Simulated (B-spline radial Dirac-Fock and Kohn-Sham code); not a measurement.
Satellites and hypersatellites of the K lines of Sg¹⁵⁺

System: seaborgium as Sg¹⁵⁺, 1s2 2s2 2p6 3s2 3p6 3d10 4s2 4p6 4d10 4f14 5s2 5p6 5d10 5f5 6s2 6p6 (tabulated as the ground configuration, which this calculation does not bear out).

Input of the calculation (task.json; shells as n, l, electrons):

```json
{"items": [{
  "Z": 106,
  "q": 15,
  "cfg": [[1, 0, 2], [2, 0, 2], [2, 1, 6], [3, 0, 2], [3, 1, 6], [3, 2, 10], [4, 0, 2], [4, 1, 6], [4, 2, 10], [4, 3, 14], [5, 0, 2], [5, 1, 6], [5, 2, 10], [5, 3, 5], [6, 0, 2], [6, 1, 6]],
  "A": 269,
  "rrms": 5.9666,
  "do": ["binding", "quiet", "double"]
}]}
```

Run with: `python xray_run.py task.json out`

The computed values come from a radial finite-basis atomic code: ΔSCF Dirac-Fock with Breit, self-energy and vacuum polarisation, finite nucleus, configuration average. Each two-hole energy is an average over J within one jj subconfiguration, not an observable level; in light atoms, where LS coupling holds, the j-resolved values are not observed lines, and for a K spectator the Kα1 hypersatellite is nearly forbidden. Electron correlation is not included.

Lines without a spectator: Kα2 (K-L2) 132944.9 eV, Kα1 (K-L3) 140812.1 eV, Kβ3 (K-M2) 156473.7 eV, Kβ1 (K-M3) 158365.8 eV. Shifts in eV with one spectator hole (a dash: not computed, or left out as unreliable):

```csv
spectator hole,Kα2,Kα1,Kβ3,Kβ1
K (1s),+1845.8,+2179.4,+2456.0,+2537.5
L2 (2p1/2),+287.6,+451.6,–,+713.3
L3 (2p3/2),+118.0,+165.0,+358.4,–
M2 (3p1/2),–,+81.8,+124.9,+152.2
M3 (3p3/2),+21.68,–,+70.7,+78.3
M4 (3d3/2),+4.65,+4.47,–,–
M5 (3d5/2),-1.78,+5.44,–,–
```
